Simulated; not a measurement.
The same path of AsH$_{2}$S (4 atoms, charge -1, multiplicity 1) was run twice with different band settings. Lost on the way: As2–H3. Made: S1–H3.

Computed with an electronic-structure code, RKS B3LYP-D4/def2-SVP.

Relaxed end points:

```xyz
4
Properties=species:S:1:pos:R:3
S -1.670 0.042 0.950
As 0.109 -0.603 -0.129
H 0.248 0.386 -1.352
H 1.314 0.175 0.531
```

```xyz
4
Properties=species:S:1:pos:R:3
S -1.184 0.342 -0.009
As 0.594 -1.102 0.384
H -0.973 0.766 -1.294
H 1.564 -0.006 0.919
```

Common settings: movable images 7; climbing image yes; spring 5.0 eV/Å²; optimiser quadratic models (default); start path through a guess of the saddle point; iteration limit 60; end points relaxed.

| run | force threshold |
| --- | --- |
| 1 | 0.03 eV/Å |
| 2 | 0.2 eV/Å |

(1) What does each run give, and how far can it be trusted?

Answers

(1) Run 1: converged after 6 iterations, highest image 1.295 eV above the first end. A vibrational analysis at the climbing image gives one clearly imaginary mode, 945i cm⁻¹: a first-order saddle point.
Run 2: converged after 5 iterations, highest image 1.295 eV above the first end. The threshold of 0.2 eV/Å is loose, so the images may lie well off the minimum-energy path. Another band between the same ends (7 images) ends at a top of the same energy, where a vibrational analysis finds 1 clearly imaginary mode.
The orbitals stay closed-shell, which can raise the energy where a bond breaks towards radicals; this wasn't checked here. Limits of this set-up: an anion without diffuse functions, the dipole of an ion depends on the origin.

Wall times: B3LYP-D4/def2-SVP relaxation (2 runs, 4 atoms), 10 to 17 s each; B3LYP-D4/def2-SVP vibrational analysis, 27 s; B3LYP-D4/def2-SVP path search (2 runs, 4 atoms), 68 to 80 s each. They ran on one thread of Arm Neoverse V1. Launch command: `dft run input.yaml --threads 1 --pin off --max-ram 2048MiB --backend cpu --events-out ev --progress --plain --runs-dir out`. This isn't a like-for-like benchmark. The hosts were shared, so the times are rough. The program was a development build.
